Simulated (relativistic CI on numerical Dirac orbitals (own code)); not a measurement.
## Energy levels of Bh⁸⁵⁺

Method of calculation: Dirac-Coulomb-Breit CI, separate exchange-only KLI orbitals for each configuration, a model potential for QED, unscaled Slater integrals (own radial code, finite nucleus).

CI space (outside the closed core [Ne]): 3s²3p⁶3d⁴, 3s²3p⁵3d⁵, 3s²3p⁴3d⁶, 3s3p⁶3d⁵, 3p⁶3d⁶, 3s3p⁵3d⁶, 3s²3p⁶3d³4s, 3s²3p⁶3d³4p, 3s²3p⁶3d³4d, 3s²3p⁵3d⁴4s, 3s²3p⁶3d³4f, 3s²3p⁶3d²4s², 3s²3p⁶3d²4s4p, 3s²3p⁶3d²4s4d, 3s²3p⁶3d³5s, 3s²3p⁶3d²4p². Levels of other configurations are missing.

The lowest level is 3s²3p⁶3d⁴ ³P0, with 62 % of that term; Hund's rules for 3s²3p⁶3d⁴ give ⁵D with J = 0, of which the calculation keeps J, while another term leads.

```csv
No.,Configuration,Term,J,E (eV),%,Next component (%),Lifetime (s)
1,3s²3p⁶3d⁴,³P,0,0.00,62,21 ⁵D,
2,3s²3p⁶3d⁴,⁵D,1,394.33,50,49 ³P,1.43e-09
3,3s²3p⁶3d⁴,¹G,4,409.88,28,27 ³F,
4,3s²3p⁶3d⁴,¹D,2,419.92,23,21 ³D,1.56e-06
5,3s²3p⁶3d⁴,³F,3,424.41,33,20 ³G,9.96e-05
6,3s²3p⁶3d⁴,⁵D,2,800.56,63,15 ³P,9.01e-10
7,3s²3p⁶3d⁴,⁵D,0,802.80,68,26 ¹S,7.18e-10
8,3s²3p⁶3d⁴,³H,4,804.57,41,29 ⁵D,1.43e-09
9,3s²3p⁶3d⁴,⁵D,3,809.64,46,23 ³G,1.45e-09
10,3s²3p⁶3d⁴,³H,5,811.01,65,35 ³G,3.13e-09
11,3s²3p⁶3d⁴,¹I,6,813.39,58,42 ³H,6.49e-06
12,3s²3p⁶3d⁴,³D,1,825.53,48,36 ³P,1.70e-09
13,3s²3p⁶3d⁴,³F,3,825.82,44,27 ³G,2.43e-09
14,3s²3p⁶3d⁴,³G,4,826.60,48,44 ¹G,8.72e-09
15,3s²3p⁶3d⁴,³F,2,831.66,34,29 ³P,5.14e-09
16,3s²3p⁶3d⁴,³F,2,853.19,58,25 ³P,1.70e-09
17,3s²3p⁶3d⁴,³F,4,861.14,64,31 ¹G,6.04e-09
18,3s²3p⁶3d⁴,¹D,2,886.07,57,21 ³P,4.44e-08
19,3s²3p⁵3d⁵,³F°,4,900.81,32,24 ⁵D°,1.87e-11
20,3s²3p⁵3d⁵,³P°,2,910.35,24,19 ³D°,1.77e-11
21,3s²3p⁶3d⁴,¹S,0,917.52,64,35 ³P,1.26e-08
22,3s²3p⁵3d⁵,³D°,3,926.81,30,16 ³F°,1.71e-11
23,3s²3p⁵3d⁵,³D°,1,974.67,32,21 ³P°,1.24e-13
24,3s²3p⁶3d⁴,⁵D,4,1212.90,45,24 ³H,7.89e-10
25,3s²3p⁶3d⁴,⁵D,3,1215.55,41,37 ³F,7.17e-10
26,3s²3p⁶3d⁴,³H,6,1222.06,58,42 ¹I,1.77e-09
27,3s²3p⁶3d⁴,³G,5,1223.42,65,35 ³H,1.41e-09
28,3s²3p⁶3d⁴,³D,1,1224.75,38,31 ³P,6.20e-10
29,3s²3p⁶3d⁴,³F,2,1238.94,45,34 ³P,9.83e-10
30,3s²3p⁶3d⁴,³D,3,1241.05,37,28 ¹F,1.30e-09
31,3s²3p⁶3d⁴,¹S,0,1253.55,58,36 ³P,1.70e-09
32,3s²3p⁶3d⁴,¹G,4,1265.53,57,25 ³F,1.60e-09
33,3s²3p⁶3d⁴,³F,3,1267.66,62,33 ¹F,1.43e-09
34,3s²3p⁶3d⁴,³P,1,1269.67,83,13 ³D,1.07e-09
35,3s²3p⁶3d⁴,¹D,2,1272.33,46,26 ³P,1.60e-09
36,3s²3p⁵3d⁵,⁷P°,4,1285.78,29,26 ⁵D°,1.24e-11
37,3s²3p⁵3d⁵,³F°,3,1297.84,21,19 ⁵P°,1.20e-11
38,3s²3p⁵3d⁵,³H°,6,1298.38,41,27 ⁵G°,2.21e-11
39,3s²3p⁵3d⁵,⁵F°,5,1299.07,29,26 ³G°,1.75e-11
40,3s²3p⁵3d⁵,³I°,7,1303.04,49,27 ⁵H°,3.98e-11
41,3s²3p⁵3d⁵,³F°,2,1303.18,23,18 ⁵P°,3.04e-12
42,3s²3p⁵3d⁵,³P°,1,1308.01,28,25 ⁵P°,1.35e-11
43,3s²3p⁵3d⁵,³F°,4,1309.16,34,19 ¹G°,1.43e-11
44,3s²3p⁵3d⁵,³F°,3,1311.75,21,20 ⁵D°,4.25e-12
45,3s²3p⁵3d⁵,³H°,6,1322.08,45,22 ¹I°,3.77e-11
```

Energies count from the lowest computed level; ° marks odd parity; lifetimes are radiative, by E1, M1, E2, M2 decay to levels of this space only; some are left blank where a channel outside the calculation adds to the decay or the decay crosses a small, uncertain gap.

The mean weight of the leading LS term, summed over parents, in these 45 levels is 45 %, and that of the leading jj configuration (from the same eigenvectors) 100 %, so jj coupling describes them better and the LS labels are nominal.

At this charge energies of transitions that change n are usually good to better than 1 %, and those within a shell (Δn = 0) to a few per cent.

LS names give the leading component of a level, which can be under half, so a name can repeat, a term be missing and a line seem to break the LS rules.

The calculation behind this needed 1.3 s of wall time on one thread (processor not recorded).
